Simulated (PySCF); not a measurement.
H$_{2}$Al$_{2}$Br$_{4}$O$_{2}$, singlet, at a GFN2-xTB geometry (such geometries of metal compounds can be far from the true shape); PySCF with BLYP/STO-3G.

Here is a job for PySCF.
```python
from pyscf import gto, scf, dft

mol = gto.M(
    atom='''
Al    1.387010    0.112336   -0.009466
Al   -1.387010   -0.112336    0.009466
O    -0.098476    1.214912   -0.011604
H    -0.176184    2.173599   -0.020761
Br    2.468729    0.218773    1.954313
Br    2.445030    0.179198   -1.987849
O     0.098476   -1.214912    0.011604
H     0.176184   -2.173599    0.020761
Br   -2.445030   -0.179198    1.987849
Br   -2.468729   -0.218773   -1.954313
''',
    basis='sto-3g',
    charge=0,
    spin=0,
    verbose=4,
)

mf = dft.RKS(mol)
mf.xc = 'blyp'
mf.kernel()
```

Output, abridged:

```
PySCF version 2.14.0

[INPUT] verbose = 4
[INPUT] num. atoms = 10
[INPUT] num. electrons = 184
[INPUT] charge = 0
[INPUT] spin (= nelec alpha-beta = 2S) = 0
[INPUT] symmetry False subgroup None
[INPUT] Mole.unit = angstrom
[INPUT] Symbol           X                Y                Z      unit          X                Y                Z       unit  Magmom
[INPUT]  1 Al     1.387010000000   0.112336000000  -0.009466000000 AA    2.621069032033   0.212284273929  -0.017888147495 Bohr   0.0
[INPUT]  2 Al    -1.387010000000  -0.112336000000   0.009466000000 AA   -2.621069032033  -0.212284273929   0.017888147495 Bohr   0.0
[INPUT]  3 O     -0.098476000000   1.214912000000  -0.011604000000 AA   -0.186092669843   2.295850945448  -0.021928381949 Bohr   0.0
[INPUT]  4 H     -0.176184000000   2.173599000000  -0.020761000000 AA   -0.332939507530   4.107506814628  -0.039232604072 Bohr   0.0
[INPUT]  5 Br     2.468729000000   0.218773000000   1.954313000000 AA    4.665221685771   0.413421053449   3.693116331677 Bohr   0.0
[INPUT]  6 Br     2.445030000000   0.179198000000  -1.987849000000 AA    4.620437066345   0.338635142070  -3.756490186991 Bohr   0.0
[INPUT]  7 O      0.098476000000  -1.214912000000   0.011604000000 AA    0.186092669843  -2.295850945448   0.021928381949 Bohr   0.0
[INPUT]  8 H      0.176184000000  -2.173599000000   0.020761000000 AA    0.332939507530  -4.107506814628   0.039232604072 Bohr   0.0
[INPUT]  9 Br    -2.445030000000  -0.179198000000   1.987849000000 AA   -4.620437066345  -0.338635142070   3.756490186991 Bohr   0.0
[INPUT] 10 Br    -2.468729000000  -0.218773000000  -1.954313000000 AA   -4.665221685771  -0.413421053449  -3.693116331677 Bohr   0.0

nuclear repulsion = 2024.71098058651
number of shells = 50
number of NR pGTOs = 306
number of NR cGTOs = 102
basis = sto-3g
ecp = {}

******** <class 'pyscf.dft.rks.RKS'> ********
method = RKS
initial guess = minao
damping factor = 0
level_shift factor = 0
DIIS = <class 'pyscf.scf.diis.CDIIS'>
diis_start_cycle = 1
diis_space = 8
diis_damp = 0
SCF conv_tol = 1e-09
SCF conv_tol_grad = None
SCF max_cycles = 50
direct_scf = True
direct_scf_tol = 1e-13
XC library pyscf.dft.libxc version 7.1.2
    S. Lehtola, C. Steigemann, M. J. T. Oliveira, and M. A. L. Marques,  SoftwareX 7, 1–5 (2018)
XC functionals = blyp
    A. D. Becke,  Phys. Rev. A 38, 3098 (1988)
    C. Lee, W. Yang, and R. G. Parr,  Phys. Rev. B 37, 785 (1988)
    B. Miehlich, A. Savin, H. Stoll, and H. Preuss,  Chem. Phys. Lett. 157, 200 (1989)
radial grids:
    Treutler-Ahlrichs [JCP 102, 346 (1995); DOI:10.1063/1.469408] (M4) radial grids

becke partition: Becke, JCP 88, 2547 (1988); DOI:10.1063/1.454033
pruning grids: <function nwchem_prune>
grids dens level: 3
symmetrized grids: False
atomic radii adjust function: <function treutler_atomic_radii_adjust>
small_rho_cutoff = 0
Set gradient conv threshold to 3.16228e-05
Initial guess from minao.
tot grids = 167840
init E= -10799.156529235
  HOMO = -0.761165594875269  LUMO = -0.421016993209749  gap/eV = 9.25591
cycle= 1 E= -10812.040212889  delta_E= -12.9  |g|= 1.03  |ddm|= 3.89
  HOMO = -0.0732667131766286  LUMO = 0.0642518786281483  gap/eV = 3.74207
cycle= 2 E= -10811.8558626549  delta_E= 0.184  |g|= 1.36  |ddm|= 3.76
  HOMO = -0.11133869900451  LUMO = 0.0892124863654075  gap/eV = 5.45728
cycle= 3 E= -10812.457041757  delta_E= -0.601  |g|= 0.0738  |ddm|=  2.1
  HOMO = -0.122982815761885  LUMO = 0.0959668778083932  gap/eV = 5.95792
cycle= 4 E= -10812.4584238747  delta_E= -0.00138  |g|= 0.0558  |ddm|= 0.271
  HOMO = -0.12227865123316  LUMO = 0.0901675610021814  gap/eV = 5.78096
cycle= 5 E= -10812.4596882067  delta_E= -0.00126  |g|= 0.00504  |ddm|= 0.111
  HOMO = -0.121899347081585  LUMO = 0.0903270025300399  gap/eV = 5.77497
cycle= 6 E= -10812.4597001302  delta_E= -1.19e-05  |g|= 0.000425  |ddm|= 0.0102
  HOMO = -0.121891729275152  LUMO = 0.0903385068859182  gap/eV = 5.77508
cycle= 7 E= -10812.4597002124  delta_E= -8.22e-08  |g|= 1.3e-05  |ddm|= 0.000912
  HOMO = -0.121891357698996  LUMO = 0.0903381080161523  gap/eV = 5.77506
cycle= 8 E= -10812.4597002124  delta_E= -1.46e-11  |g|= 1.48e-06  |ddm|= 1.98e-05
  HOMO = -0.121891473856428  LUMO = 0.0903384254173931  gap/eV = 5.77507
Extra cycle  E= -10812.4597002124  delta_E= -5.46e-11  |g|= 1.74e-06  |ddm|= 6.92e-06
converged SCF energy = -10812.4597002124
```
